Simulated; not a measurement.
Input (PBE0/def2-TZVP):

Input:
```yaml
crystal:
  periodic: [false, false, false]
  atoms:
    - {symbol: W, position_ang: [0.06833537, 0.12437509, 0.10256563]}
    - {symbol: O, position_ang: [1.30943601, -0.68607671, -0.68606428]}
    - {symbol: O, position_ang: [-0.63794453, -1.05820541, 1.06265526]}
    - {symbol: F, position_ang: [-1.15874995, 0.52783339, -1.17806493]}
basis:
  gaussian:
    orbitals: def2-TZVP
hamiltonian:
  xc: {name: PBE0}
total_charge: 1
```

Output:

```
WARN dft: RAYON_NUM_THREADS=1 ignored (pool sized by the plan → 1); use --threads N
Functional definition: PBE0
integrals: 0.05 GiB planned
858 factors; their error is unknown
mean field: 0.44 GiB planned
mean field evaluation 1: about -8592.4227 eV, gradient 1.4e2 eV
mean field evaluation 2: about -8214.0714 eV, gradient 3.9e2 eV
mean field evaluation 4: about -8619.5440 eV, gradient 6.5e1 eV
mean field evaluation 8: about -8625.8614 eV, gradient 2.8e-1 eV
mean field evaluation 16: about -8625.8970 eV, gradient 6.4e-5 eV
mean field -8625.89704015 eV, -316.9958693826 hartree, gradient 6.7e-5 eV, S^2 0.000000; 0 other end points of the search recorded, 0 dependent functions left out
reference -8625.89706832 eV, -316.9958704178 hartree; 19, 19 occupied and 114, 114 virtual orbitals, 858 factors
Total energy: -8625.89706832 eV, -316.9958704178 hartree
```
